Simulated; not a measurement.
Charge is removed step by step from the 2p down level of Pu3+, starting from [He] 2s2 2p(up 3, down 3) 3s2 3p6 3d10 4s2 4p6 4d10 4f14 5s2 5p6 5d10 5f5 6s2 6p6. Code: a radial shooting solver on a logarithmic mesh with Libxc functionals. Model: scalar-relativistic Kohn-Sham, r2SCAN, spin-polarised, spherical densities, finite nucleus; open shells are filled with parallel spins first (spin-orbit coupling, left out, can overturn this in heavy ions); meta-GGA in the generalised Kohn-Sham scheme; Fermi nuclear charge, rms radius 5.8948 fm. At the starting occupation the eigenvalue is -19078.3 eV. Estimate the energy to remove one whole electron from this level, the eigenvalue at the end, and how far E(n) bends from a straight line.

Answer. Delta-SCF 19185.0 eV; final eigenvalue -19384.7 eV; the deviation from the straight line is -38.388 eV at 0.5 electron removed, the largest on the grid computed. Slater's transition state (half an electron removed) gives 19231.8 eV. Integrating minus the eigenvalue over the occupation (Janak's theorem) gives 19231.7 eV. In this scalar-relativistic scheme the density is built from large components alone, so the theorem holds only approximately. The mean slope of the eigenvalue, de/dn, is 306 eV per electron.

Timing: 11 timed runs behind this took 0.31 to 0.38 s of wall time each (median 0.33 s), on one thread (processor not recorded).
